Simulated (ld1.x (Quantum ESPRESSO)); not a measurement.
Nb: TM pseudisation with PBE, scalar-relativistic reference atom.

The input file (ld1.x (Quantum ESPRESSO) 7.5):

```
&input
   title='Nb', zed=41., rel=1, dft='PBE', iswitch=3,
   config='[Kr] 4d4 5s1 5p0',
   nld=3, rlderiv=4.45, eminld=-2.0, emaxld=5.0, deld=0.02
 /
 &inputp
   pseudotype=2, tm=.true., lloc=1,
   nlcc=.false.,
   file_pseudopw='Nb.UPF', file_wfcaegen='ae.wfc', file_wfcncgen='nc.wfc', file_beta='beta', file_chi='chi'
 /
3
5S  1  0   1.00   0.00  2.65  2.65  0.0
4D  3  2   4.00   0.00  1.80  1.80  0.0
5P  2  1   0.00   0.00  4.10  4.10  0.0
 &test
   configts(1)='4d4 5s1 5p0'
 /
```

Command:

```bash
ld1.x < Nb.in > Nb.out
```

Output (shortened: banner, matrices, multipoles, cross overlaps and the repeated all-electron block are left out):

```
Program LD1 v.7.5
     --------------------------- All-electron run ----------------------------

     Nb
     scalar relativistic calculation

     atomic number is 41.00
     dft =PBE   lsd =0 sic =0 latt =0  beta=0.20 tr2=1.0E-14
     Exchange-correlation= PBE
                           (   1   4   3   4   0   0   0)
     mesh =1227 r(mesh) = 100.62774 a.u. xmin = -7.00 dx = 0.01250
     1 Ry =  13.60569312 eV, c = 137.03599908

     n l     nl                  e(Ry)          e(Ha)          e(eV)
     1 0     1S 1( 2.00)     -1382.4059      -691.2029    -18808.5898
     2 0     2S 1( 2.00)      -193.3636       -96.6818     -2630.8458
     2 1     2P 1( 6.00)      -172.6539       -86.3269     -2349.0758
     3 0     3S 1( 2.00)       -32.2625       -16.1312      -438.9531
     3 1     3P 1( 6.00)       -25.4924       -12.7462      -346.8419
     4 0     4S 1( 2.00)        -4.2918        -2.1459       -58.3934
     4 1     4P 1( 6.00)        -2.5372        -1.2686       -34.5207
     3 2     3D 1(10.00)       -14.4271        -7.2136      -196.2913
     4 2     4D 1( 4.00)        -0.2234        -0.1117        -3.0401
     5 0     5S 1( 1.00)        -0.2927        -0.1463        -3.9817
     5 1     5P 1( 0.00)        -0.0816        -0.0408        -1.1108

     final scf error:  2.7E-15 reached in  33 iterations

     Etot =   -7639.229153 Ry,   -3819.614576 Ha, -103937.007546 eV

     Ekin =    7865.606760 Ry,    3932.803380 Ha,  107017.031802 eV
     Encl =  -18404.451792 Ry,   -9202.225896 Ha, -250405.323176 eV
     Eh   =    3136.952470 Ry,    1568.476235 Ha,   42680.412646 eV
     Exc  =    -237.336591 Ry,    -118.668295 Ha,   -3229.128818 eV

     normalization and overlap integrals

     s(1S/1S) =  1.000000  <r> =   0.0361  <r2> =    0.0018  r(max) =   0.0235
     s(2S/2S) =  1.000000  <r> =   0.1580  <r2> =    0.0294  r(max) =   0.1335
     s(2P/2P) =  1.000000  <r> =   0.1377  <r2> =    0.0232  r(max) =   0.1066
     s(3S/3S) =  1.000000  <r> =   0.4432  <r2> =    0.2251  r(max) =   0.3961
     s(3P/3P) =  1.000000  <r> =   0.4458  <r2> =    0.2314  r(max) =   0.3912
     s(4S/4S) =  1.000000  <r> =   1.1592  <r2> =    1.5246  r(max) =   1.0371
     s(4P/4P) =  1.000000  <r> =   1.3033  <r2> =    1.9519  r(max) =   1.1179
     s(3D/3D) =  1.000000  <r> =   0.4330  <r2> =    0.2261  r(max) =   0.3325
     s(4D/4D) =  1.000000  <r> =   2.2153  <r2> =    6.2771  r(max) =   1.4902
     s(5S/5S) =  1.000000  <r> =   3.7295  <r2> =   16.0135  r(max) =   3.0769
     s(5P/5P) =  1.000000  <r> =   5.4740  <r2> =   35.3447  r(max) =   4.2585

     ------------------------ End of All-electron run ------------------------

     --------------------- Generating NC pseudopotential ---------------------

      Generating local pot.: lloc=1, matching radius rcloc =   4.1000

      Wfc   5S  rcut= 2.682  Using Troullier-Martins method

      Wfc   4D  rcut= 1.798  Using Troullier-Martins method

     ------------------- End of pseudopotential generation -------------------

     Computing logarithmic derivative in   4.44908
     Computing logarithmic derivative in   4.44908
     Computing the partial wave expansion
     R is outside the sphere for l=    0 j= 0.00
       no projector for channel:   1
     R is outside the sphere for l=    2 j= 0.00

     ---------------------- Testing the pseudopotential ----------------------

     Nb
     scalar relativistic calculation

     atomic number is 41.00   valence charge is  5.00
     dft =PBE   lsd =0 sic =0 latt =0  beta=0.20 tr2=1.0E-14
     mesh =1227 r(mesh) = 100.62774 xmin = -7.00 dx = 0.01250

     n l     nl             e AE (Ry)        e PS (Ry)    De AE-PS (Ry)
     3 2     4D   1( 4.00)       -0.22345       -0.22344       -0.00000
     1 0     5S   1( 1.00)       -0.29265       -0.29265        0.00000
     2 1     5P   1( 0.00)       -0.08164       -0.08164        0.00000

     eps = 7.9E-15  iter = 10

     Etot =   -7639.229153 Ry,   -3819.614576 Ha, -103937.007546 eV
     Etotps =    -9.611368 Ry,      -4.805684 Ha,    -130.769323 eV

     Ekin =      12.140091 Ry,       6.070046 Ha,     165.174356 eV
     Encl =     -16.531808 Ry,      -8.265904 Ha,    -224.926712 eV
     Ehrt =       9.192162 Ry,       4.596081 Ha,     125.065733 eV
     Ecxc =      -2.621687 Ry,      -1.310844 Ha,     -35.669869 eV
     Epseu=     -11.790126 Ry,      -5.895063 Ha,    -160.412830 eV

     ---------------------- End of pseudopotential test ----------------------
```

Generation and configuration tests took about 1.2 s on one core of a shared server CPU.
